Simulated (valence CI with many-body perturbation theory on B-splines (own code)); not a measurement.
# Sensitivity of CI+MBPT for Rf99+

Calculated by configuration interaction combined with many-body perturbation theory (CI+MBPT): three valence electrons over a frozen Dirac-Fock core [He], radial functions for each j: 6 s, 6 p, 5 d, 3 f, 1 g, with the one-electron correlation potential Σ1, the two-electron term Σ2, the three-electron term Σ3, Breit, model QED; selected CI, second order for the rest, scaled by the run's own slope (own B-spline code, finite nucleus).

No measured spectrum was set against this ion. As an estimate, large intervals hold to a few tenths of a per cent, small ones and those within an open d or f shell to about a per cent.

The reference run has the lowest level (2s^2 2p1/2) J=1/2 and an ionisation energy of 43378.6 eV. Its largest variational space holds 3110 state functions.

Levels are named by their leading jj configuration (3d3/2^4 stands for four electrons in 3d with j = 3/2), which in mixed levels can hold well under half, so a name can repeat and another be missing. Letters in brackets count levels of one name in rising energy.

Changed runs:
A. correlating orbitals by l 3 3 3 2 1 → 2 1 1 4 3
B. scale of Σ1 1 → 0; scale of Σ2 1 → 0; three-electron term on → off
C. shift of the energy in Σ1 (hartree) 0 → -173.4; scale of Σ2 1 → 0
D. scale of Σ1 1 → 0 (bad on purpose)

Excitation energies of the reference run in × 10³ cm⁻¹, and shifts in cm⁻¹:

```
                     Level  Reference      A       B      C      D
        (2s 2p1/2^2) J=1/2     4014.7   -535  +10345  +3956  +6049
        (2s^2 2p3/2) J=3/2      61503   -710   -4512   +507  -5823
(2s 2p1/2 2p3/2) J=3/2 [a]      64270   -988   +2414  +1687   +160
    (2s 2p1/2 2p3/2) J=5/2      64591  -1136   +3343  +2368   +175
(2s 2p1/2 2p3/2) J=3/2 [b]      65652   -943   +5176  +3681   +166
    (2s 2p1/2 2p3/2) J=1/2      65682  -1069   +5839  +4397   +168
     (2p1/2^2 2p3/2) J=3/2      69708  -1655  +15235  +7781  +6102
        (2s 2p3/2^2) J=5/2     125967  -1628   -2979  +1651  -5785
        (2s 2p3/2^2) J=1/2     127434  -1564   -2203  +2067  -5798
        (2s 2p3/2^2) J=3/2     127447  -1364    -480  +3809  -5790
     (2p1/2 2p3/2^2) J=3/2     130495  -2084   +7162  +5416   +326
     (2p1/2 2p3/2^2) J=5/2     130619  -2030   +6782  +5032   +331
    Ionisation energy (eV)    43378.6  -0.21    -0.7  +0.11   -1.0
```

Time and hardware: 4 timed runs behind this took 5.8 to 6.4 s of wall time each, on one thread of Intel Xeon Platinum 8259CL (Skylake/Cascade Lake). The hosts were shared, so the times are rough.
